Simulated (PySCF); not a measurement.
## Löwdin shares of the frontier orbitals

CH₉GeOPSi.
Cartesian coordinates in Å at the PBE0-D3(BJ)/def2-SVP level; atoms count from 1:
```xyz
14
CH9GeOPSi angstrom
C     -2.0361   -0.5027   -0.2958
Si    -1.0637   -0.2002    1.2749
O      0.0655    1.0034    1.0694
Ge     1.4296    1.2650   -0.0430
P      2.9355   -0.4997   -0.0258
H     -2.5417    0.4173   -0.6281
H     -2.8044   -1.2753   -0.1323
H     -1.3831   -0.8470   -1.1137
H     -1.9755    0.2365    2.3728
H     -0.3886   -1.4729    1.6914
H      2.1142    2.5493    0.4483
H      0.8739    1.4355   -1.4724
H      1.9188   -1.4739   -0.2741
H      2.8569   -0.6522    1.3925
```

Method: PySCF 2.14.0, density-fitted response routines, TDDFT wB97X-D/def2-SVPD, vertical, gas phase, core orbitals frozen in the response. Relativistic effects, spin–orbit coupling among them, are left out although an element past zinc is present.

Frontier orbitals with the atoms that hold most of them (Löwdin shares over 4%, at most four atoms; ? is withheld):

| orbital | ε (eV) | atoms |
| --- | --- | --- |
| HOMO-3 | -11.16 | P5 29%, Ge4 18%, Si2 9%, H11 7% |
| HOMO-2 | -10.56 | Si2 20%, O3 18%, P5 18%, H10 14% |
| HOMO-1 | -10.22 | ? |
| HOMO | ? | ? |
| LUMO | 1.40 | Ge4 30%, P5 29%, H12 10%, H11 9% |
| LUMO+1 | 1.74 | Ge4 28%, P5 16%, Si2 12%, O3 8% |
| LUMO+2 | 1.98 | P5 24%, Ge4 22%, H13 12%, H11 9% |

Task: Give the leading atoms of the HOMO.

Result: P5 (bonded to Ge and 2 H) 53%; O3 (bonded to Ge and Si) 17%; Ge4 (bonded to O, P and 2 H) 12%; H13 (bonded to P) 5%.

Task: Which atoms hold the HOMO-1, and with what shares?

Result: O3 (bonded to Ge and Si) 33%; C1 (bonded to Si and 3 H) 20%; Si2 (bonded to C, O and 2 H) 14%; Ge4 (bonded to O, P and 2 H) 7%.

Task: What is the HOMO energy, and the HOMO–LUMO gap?

Result: ε(HOMO) = -9.38 eV; the gap is 10.77 eV (0.3959 hartree).

Task: How does S1 compare with the orbital gap of 10.77 eV?

Result: S1 is at 6.60 eV (f = 0.026), 4.18 eV below the gap, made of HOMO→LUMO+3 (53%), HOMO→LUMO+1 (30%). Without the coupling terms of the response equations the lowest excitation would equal the gap.

Next come S2 at 6.68 eV (f 0.078), HOMO→LUMO (74%), HOMO→LUMO+2 (10%); S3 at 6.89 eV (f 0.014), HOMO→LUMO+1 (51%), HOMO→LUMO+3 (18%), HOMO→LUMO+2 (13%); S4 at 7.03 eV (f 0.249), HOMO→LUMO+2 (64%), HOMO→LUMO+3 (15%); S5 at 7.34 eV (f 0.026), HOMO-1→LUMO (40%), HOMO-1→LUMO+1 (35%).

Löwdin shares depend on the basis, the more so with diffuse functions.

One conformer stands for the species.

Run time: the TDDFT wB97X-D/def2-SVPD run behind this (14 atoms in its input) took 1.7 min on one thread (processor not recorded).
